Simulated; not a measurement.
Values are calculated unless marked as measured or tabulated.
Sg3+, 103 electrons, occupied as [Rn] 5f14 6d3 (the NIST ground configuration). Code: a radial shooting solver on a logarithmic mesh with Libxc functionals. Model: Dirac Kohn-Sham, PBEsol, spin-unpolarised, spherical densities, finite nucleus; open shells fill j = l - 1/2 first; Fermi nuclear charge, rms radius 5.97 fm (estimated from 0.836 A^(1/3) + 0.57 fm).

Unscreened Slater integrals over Kohn-Sham orbitals (hartree). Large and small components are both included. Empty in this configuration: 6d5/2.

F0(6d3/2,6d3/2): 0.46837
F2(6d3/2,6d3/2): 0.25112
F0(6d3/2,5f7/2): 0.58016
F2(6d3/2,5f7/2): 0.18147
G3(6d3/2,5f7/2): 0.066326
G5(6d3/2,5f7/2): 0.051498
F0(6d3/2,5f5/2): 0.58216
F2(6d3/2,5f5/2): 0.17693
G1(6d3/2,5f5/2): 0.074554
G3(6d3/2,5f5/2): 0.061713
F0(6d3/2,6p3/2): 0.52891
F2(6d3/2,6p3/2): 0.26780
G1(6d3/2,6p3/2): 0.31773
G3(6d3/2,6p3/2): 0.19881
F0(6d3/2,6d5/2): 0.45568
F2(6d3/2,6d5/2): 0.24385
G2(6d3/2,6d5/2): 0.24295
G4(6d3/2,6d5/2): 0.16269
F0(5f7/2,5f7/2): 1.0355
F2(5f7/2,5f7/2): 0.52025
F4(5f7/2,5f7/2): 0.34314
F6(5f7/2,5f7/2): 0.25343
F0(5f7/2,5f5/2): 1.0493
F2(5f7/2,5f5/2): 0.52719
F4(5f7/2,5f5/2): 0.34785
G2(5f7/2,5f5/2): 0.52594
G4(5f7/2,5f5/2): 0.34718
G6(5f7/2,5f5/2): 0.25652
F0(5f7/2,6p3/2): 0.73795
F2(5f7/2,6p3/2): 0.29715
G2(5f7/2,6p3/2): 0.15661
G4(5f7/2,6p3/2): 0.12120
F0(5f7/2,6d5/2): 0.55338
F2(5f7/2,6d5/2): 0.16337
F4(5f7/2,6d5/2): 0.081628
G1(5f7/2,6d5/2): 0.066514
G3(5f7/2,6d5/2): 0.055554
G5(5f7/2,6d5/2): 0.043527
F0(5f5/2,5f5/2): 1.0637
F2(5f5/2,5f5/2): 0.53491
F4(5f5/2,5f5/2): 0.35325
F0(5f5/2,6p3/2): 0.74217
F2(5f5/2,6p3/2): 0.29248
G2(5f5/2,6p3/2): 0.14709
G4(5f5/2,6p3/2): 0.11499
F0(5f5/2,6d5/2): 0.55512
F2(5f5/2,6d5/2): 0.15906
F4(5f5/2,6d5/2): 0.078277
G1(5f5/2,6d5/2): 0.060374
G3(5f5/2,6d5/2): 0.051563
G5(5f5/2,6d5/2): 0.040698
F0(6p3/2,6p3/2): 0.62997
F2(6p3/2,6p3/2): 0.34550
F0(6p3/2,6d5/2): 0.50944
F2(6p3/2,6d5/2): 0.25047
G1(6p3/2,6d5/2): 0.28420
G3(6p3/2,6d5/2): 0.17829
F0(6d5/2,6d5/2): 0.44421
F2(6d5/2,6d5/2): 0.23849
F4(6d5/2,6d5/2): 0.15963

The run behind this needed 0.22 s (wall time) on one thread (processor not recorded).
